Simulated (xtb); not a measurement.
xtb input (GFN2-xTB):

```bash
xtb mol.xyz --gfn 2 --ohess tight --chrg 0 --uhf 0
```
mol.xyz:
```
2

Zn    -0.02505621     0.02527703    -1.93007225
Zn     0.03979010     0.03055728     1.89965956
```

End of the output:

```
           -------------------------------------------------
          | TOTAL ENERGY               -1.078808777212 Eh   |
          | TOTAL ENTHALPY             -1.074508701002 Eh   |
          | TOTAL FREE ENERGY          -1.102743096951 Eh   |
          | GRADIENT NORM               0.000000156089 Eh/α |
          | HOMO-LUMO GAP               4.987044757430 eV   |
           -------------------------------------------------

------------------------------------------------------------------------
------------------------------------------------------------------------
Note: The following floating-point exceptions are signalling: IEEE_DENORMAL
normal termination of xtb
 total:
 SCF:
 ANC optimizer:
 analytical hessian:
```
